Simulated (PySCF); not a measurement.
# Level dependence for SMILES COc1ccc([Se]C)cc1, C₈H₁₀OSe

Geometry:
| atom | x (Å) | y (Å) | z (Å) |
| --- | --- | --- | --- |
| C1 | -3.734 | 0.388 | -0.539 |
| O2 | -2.633 | -0.206 | -1.163 |
| C3 | -1.415 | -0.064 | -0.598 |
| C4 | -0.349 | -0.704 | -1.240 |
| C5 | 0.941 | -0.616 | -0.731 |
| C6 | 1.202 | 0.122 | 0.430 |
| Se7 | 2.927 | 0.295 | 1.221 |
| C8 | 4.018 | -0.499 | -0.165 |
| C9 | 0.135 | 0.763 | 1.064 |
| C10 | -1.163 | 0.673 | 0.564 |
| H11 | -3.644 | 1.489 | -0.504 |
| H12 | -4.616 | 0.127 | -1.137 |
| H13 | -3.878 | 0.013 | 0.490 |
| H14 | -0.557 | -1.277 | -2.146 |
| H15 | 1.744 | -1.136 | -1.255 |
| H16 | 3.808 | -1.572 | -0.275 |
| H17 | 3.874 | 0.021 | -1.121 |
| H18 | 5.059 | -0.372 | 0.161 |
| H19 | 0.312 | 1.353 | 1.968 |
| H20 | -1.967 | 1.189 | 1.089 |

Two-component X2C with spin–orbit coupling, PySCF, PBE0-D3(BJ)/def2-SVP geometry. At PBE/pcSseg-1 (x2c-TZVPall-2c with free s on Se), spin–orbit X2C: σ(Se, atom 7), ppm = 1768; σ(C6), ppm = 51.3; Vzz(Se, atom 7), au = -6.192.

How do these values move with PBE0/pcJ-1 (dyall-v2z on Se), spin–orbit X2C; B3LYP/pcJ-1 (dyall-v2z on Se), spin–orbit X2C; BHandHLYP/pcJ-1 (dyall-v2z on Se), spin–orbit X2C; KT2/pcJ-1 (dyall-v2z on Se), spin–orbit X2C; PBE/pcJ-1 (dyall-v2z on Se), spin–orbit X2C?

## Answers


```
                                            level  σ(Se, atom 7), ppm  σ(C6), ppm  Vzz(Se, atom 7), au  basis functions
     PBE0/pcJ-1 (dyall-v2z on Se), spin–orbit X2C                1857        55.0               -6.548              426
    B3LYP/pcJ-1 (dyall-v2z on Se), spin–orbit X2C                1777        47.9               -6.679              426
BHandHLYP/pcJ-1 (dyall-v2z on Se), spin–orbit X2C                1891        54.4               -6.821              426
      KT2/pcJ-1 (dyall-v2z on Se), spin–orbit X2C                1828        65.8               -6.222              426
      PBE/pcJ-1 (dyall-v2z on Se), spin–orbit X2C                1758        50.1               -6.388              426
```

σ(Se, atom 7), ppm: from 1758 (PBE/pcJ-1 (dyall-v2z on Se), spin–orbit X2C) to 1891 (BHandHLYP/pcJ-1 (dyall-v2z on Se), spin–orbit X2C). σ(C6), ppm: from 47.9 (B3LYP/pcJ-1 (dyall-v2z on Se), spin–orbit X2C) to 65.8 (KT2/pcJ-1 (dyall-v2z on Se), spin–orbit X2C). Vzz(Se, atom 7), au: from -6.821 (BHandHLYP/pcJ-1 (dyall-v2z on Se), spin–orbit X2C) to -6.192 (PBE/pcSseg-1 (x2c-TZVPall-2c with free s on Se), spin–orbit X2C).

Run times: 6 timed runs behind this (inputs of 20 atoms) needed 2.5 to 7.8 min of wall time each (median 3.7 min), on 1 to 2 threads of various AMD EPYC, Arm Neoverse and Intel Xeon processors. Among them: KT2/pcJ-1 Se:dyall-v2z NMR shielding, 2.5 min on 2 threads; PBE/pcJ-1 Se:dyall-v2z NMR shielding, 3.1 min on 2 threads; PBE0/pcJ-1 Se:dyall-v2z NMR shielding, 4.4 min on 2 threads; B3LYP/pcJ-1 Se:dyall-v2z NMR shielding, 7 min on 2 threads; BHandHLYP/pcJ-1 Se:dyall-v2z NMR shielding, 7.8 min on 2 threads. This isn't a like-for-like benchmark. The hosts were shared with other jobs, which can slow a run.
